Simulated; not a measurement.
`[SiH3][N]([SiH3])[ZnH]` + CH₃SH → `C[S][ZnH]` + `[SiH3]N[SiH3]` at 600 K and 1 bar (ligand exchange at a Zn–N bond).

Program: an electronic-structure code. Geometries: PBE0-D4/def2-TZVP. ΔE: electronic, gas phase. CCSD(T)/CBS is the MP2 limit (def2-TZVPP, def2-QZVPP) plus CCSD(T) − MP2 in def2-TZVPP, frozen cores. This one scheme is used for every species. Scalar relativity is left out up to krypton.

| species | CCSD(T)/CBS energy (Eh) | H − E (kJ/mol) | S (J/(mol·K)) |
| --- | --- | --- | --- |
| `[SiH3][N]([SiH3])[ZnH]` | -2415.49005 | 233.6 | 475.4 |
| CH₃SH | -438.22835 | 152.3 | 296.8 |
| `C[S][ZnH]` | -2216.62619 | 161.9 | 375.7 |
| `[SiH3]N[SiH3]` | -637.10515 | 230.1 | 420.5 |

H − E and S are ideal-gas, rigid-rotor, harmonic terms from PBE0-D4/def2-TZVP. 1 Eh = 2625.50 kJ/mol, R = 8.31446 J/(mol·K).

Question: By hand: ΔE, ΔH, ΔS and ΔG.

Answer: ΔE = (-2216.62619) + (-637.10515) − (-2415.49005) − (-438.22835) = -0.01294 Eh = -34.0 kJ/mol. Δ(H − E) = 161.9 + 230.1 − 233.6 − 152.3 = 6.1, so ΔH = -27.9 kJ/mol. ΔS = 375.7 + 420.5 − 475.4 − 296.8 = 24.0 J/(mol·K). ΔG = -27.9 − 600 × (24.0)/1000 = -42.3 kJ/mol.

Question: By hand: the equilibrium constant, and the temperature at which ΔG would vanish if ΔH and ΔS stayed fixed.

Answer: log₁₀ K = −ΔG/(RT ln 10) = 3.7. ΔH and −TΔS have one sign here, so there is no such temperature.

TΔS isn't small against ΔH here. A doubt of 5 kJ/mol in ΔE shifts log₁₀ K by 0.4 here. Modes under 60 cm⁻¹, often nearly free rotors, make the harmonic entropy too high. These are equilibria of isolated gas molecules and say nothing of rates. Largest T1 diagnostic: 0.015 (customary marks: 0.02 for closed shells, 0.045 for open ones).

Wall times of runs on species here (6 to 11 atoms): PBE0-D4/def2-TZVPP single point (4 runs), 0.35 to 4.3 s each; PBE0-D4/def2-TZVP vibrational analysis (4 runs), 7.5 s to 2.8 min each. They ran on 2 to 4 threads of Arm Neoverse V2 or Intel Xeon 6975P-C (where recorded). Some hosts were shared, so the times are rough. The program was a development build.
